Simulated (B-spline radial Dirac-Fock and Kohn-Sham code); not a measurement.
**What relativity does to the binding energies of Hs³⁹⁺**

System: hassium as Hs³⁹⁺ in the configuration [Xe] 4f14 5d1 (predicted ground configuration).

Both columns are ΔSCF binding energies of the configuration average from an atomic code on a B-spline grid: non-relativistic Hartree-Fock with a point nucleus, and Dirac-Fock with a finite nucleus and the Coulomb interaction alone, averaged over the two j levels with weights 2j+1.

```
shell  Hartree-Fock (eV)  Dirac-Fock (eV)  shift (eV)  shift (%)
   1s           142220.7         175724.7   +33504.04     +23.56
   2s            26758.6          36341.4    +9582.86     +35.81
   2p            26035.6          29406.3    +3370.64     +12.95
   3s             8146.4          10692.0    +2545.57     +31.25
   3p             7783.5           8779.2     +995.64     +12.79
   3d             7113.2           7093.5      -19.68      -0.28
   4s             3181.9           3944.8     +762.85     +23.97
   4p             3003.0           3300.2     +297.17      +9.90
   4d             2669.5           2668.9       -0.61      -0.02
   4f             2207.7           2139.4      -68.29      -3.09
   5s             1592.8           1854.0     +261.11     +16.39
   5p             1502.4           1604.6     +102.19      +6.80
   5d             1357.1           1359.8       +2.64      +0.19
```

Relativity binds 1s, 2s, 2p, 3s, 3p, 4s, 4p, 5s, 5p, 5d more strongly, among those listed most of all 2s in relative terms, and 3d, 4d, 4f more weakly, because the contracted s and p shells screen the nucleus better.

Values without a named source are computed, but for edge energies of neutral atoms, which are taken from tables.
